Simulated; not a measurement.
The gradient vanishes at this geometry of C2H6N (charge +1) (point group Cs).

```xyz
9

N      0.1850     0.4700    -0.0997
C     -1.0964    -0.2332    -0.0016
C      1.3487    -0.0342     0.0764
H      0.1263     1.4691    -0.3347
H     -1.7060     0.2577     0.7698
H     -0.9219    -1.2830     0.2554
H     -1.6140    -0.1525    -0.9677
H      1.4456    -1.0933     0.3272
H      2.2324     0.5994    -0.0260
```
Charge +1, spin multiplicity 1.

Problem. Is this stationary point a minimum or a saddle point for PBE/def2-TZVP, restricted as run? Give the evidence from the Hessian.

Solution. Minimum. Harmonic wavenumbers (cm⁻¹): 193, 453, 566, 905, 1021, 1034 (the lowest ones). Another start of this set ends 52.4 kJ/mol lower at this level (CC=[NH2+]; Cs).
